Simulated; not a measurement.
## Redistribution: C3H7F + C2H3I → C3H7I + C2H3F

Species: C3H7F (2-fluoropropane) `CC(C)F`, singlet; C2H3I (vinyl iodide) `C=CI`, singlet; C3H7I `CC(C)I`, singlet; C2H3F `C=CF`, singlet. The partners trade F for I; both sit on C, so the bond types are kept.

Shapes, held fixed at every level: PBE0-D4/def2-TZVP. Programs: an electronic-structure code. The zero-point and thermal change to 298 K, harmonic and unscaled (PBE0-D4/def2-TZVP), is +0.8 kJ/mol.

Estimate the reaction enthalpy at 298 K.

From tabulated heats of formation (Active Thermochemical Tables, CRC Handbook of Chemistry and Physics), ΔH(298 K) = -19.9 kJ/mol. Nearest: MP2/def2-SVP (+15.5); farthest: B2PLYP/def2-TZVPP (+23.1). 0 of 7 levels lie within 10 kJ/mol. The heats of C3H7I come from older tables and can be uncertain by 10 kJ/mol or more. The tabulated value of C3H7F is in doubt (older tables, estimates, or at odds with other calculations) and kept here. The wrong sign comes from B3LYP-D4/def2-TZVPP, r2SCAN0-D4/def2-TZVPP, wB97M-V/def2-TZVPP, B2PLYP/def2-TZVPP, CCSD(T)/def2-TZVPP. For atoms past krypton def2 sets carry core potentials with scalar relativity. Outer-core shells of I are correlated in most correlated rows, in sets that cover them unevenly. Core time is wall time times threads, on shared x86 and Arm servers, and rough.

| level | kind | ΔH (kJ/mol) | computed − measured | core time (all species) |
| --- | --- | --- | --- | --- |
| B3LYP-D4/def2-TZVPP | global hybrid | +0.8 | +20.7 | 31 s |
| PBE0-D4/def2-TZVPP | global hybrid | -0.9 | +19.0 | 21 s |
| r2SCAN0-D4/def2-TZVPP | global hybrid | +0.7 | +20.6 | 36 s |
| wB97M-V/def2-TZVPP | range-separated hybrid | +1.3 | +21.2 | 81 s |
| B2PLYP/def2-TZVPP | double hybrid | +3.2 | +23.1 | 42 s |
| MP2/def2-SVP | perturbation theory | -4.4 | +15.5 | – |
| CCSD(T)/def2-TZVPP | coupled cluster or CI | +1.1 | +21.0 | 14 min |

Timing: 32 timed runs behind this (inputs of 6 to 11 atoms) took 0.65 s to 2.6 min of wall time each (median 3.8 s), on 2 to 4 threads of Arm Neoverse V1 or Arm Neoverse V2 (where recorded). Of these: PBE0-D4/def2-TZVPP single point (4 runs), 1.1 to 2.5 s each; B3LYP-D4/def2-TZVPP single point (4 runs), 1.4 to 3.8 s each; wB97M-V/def2-TZVPP single point (4 runs), 4.1 to 9 s each; PBE0-D4/def2-TZVP vibrational analysis (4 runs), 30 s to 2 min each. This isn't a like-for-like benchmark. Some hosts were shared, and the program was a development build.
